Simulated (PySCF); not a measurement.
## Unknown compound

Molecular formula: C5H8N2O. Simulated spectra:

$^{1}$H NMR (300 MHz, computed): δ 8.09 (s, 1H), 3.10 (sept, 1H), 1.52 (d, 6H).

$^{13}$C{$^{1}$H} NMR (computed): δ 179.9, 156.5, 30.7, 25.2.

Calculated, not measured (PySCF 2.14.0 with density-fitted response routines): geometry: GFN2-xTB, PBE0/pcSseg-1 with gauge-including orbitals. Relativity neglected, in vacuum, single conformer, fast rotation and ring inversion assumed for equivalent nuclei.

Referencing at the same level of theory: $^{1}$H, $^{13}$C against TMS.

Problem. Which of these isomers gave the spectra?
A. COc1c[nH]nc1C
B. CCc1nnc(C)o1
C. CC(C)c1nnco1
D. COc1cncn1C

Solution. C. 

1. The formula gives 3 degrees of unsaturation (1 ring in the answer).
2. 4 carbon signals for 5 carbons: some carbons are equivalent by symmetry or fast rotation.
3. Carbon types of the structure: 1 × C, 2 × CH, 2 × CH3, which accounts for all hydrogens.
4. δC 179.9: substituted aromatic carbon next to the ring oxygen.
5. δC 156.5: aromatic CH between two ring heteroatoms.
6. δC 30.7: sp3 CH on an aromatic ring; a saturated carbon with 3 carbon neighbours and no heteroatom attached.
7. δC 25.2: methyl carbon; a saturated carbon with 1 carbon neighbour and no heteroatom attached.
8. δH 8.09: hydrogen on an aromatic CH between two ring heteroatoms; ring-current deshielding.

The others: COc1c[nH]nc1C would give 5 carbon signals, not 4; COc1cncn1C would give 5 carbon signals, not 4; CCc1nnc(C)o1 would give 5 carbon signals, not 4.

Shifts are as computed. Against solution values, carbons near 30 ppm lie about +3 ppm off and those near 130 ppm about +5 ppm. Of 1211 compounds with measured shifts, 218 miss one by over three times the rms of a fit or turn the order of signals round; such compounds aren't used in these exercises. Multiplicities follow the n + 1 count of equivalent neighbours, as no J values were calculated; m marks all less simple cases, F and P coupling included.

Run times: 4 timed runs behind this (PBE0/pcSseg-1 NMR shielding; inputs of 16 atoms) took 23 to 76 s of wall time each, on one thread of Arm Neoverse V1 or Arm Neoverse V2 (where recorded). Some hosts were shared, so the times are rough.
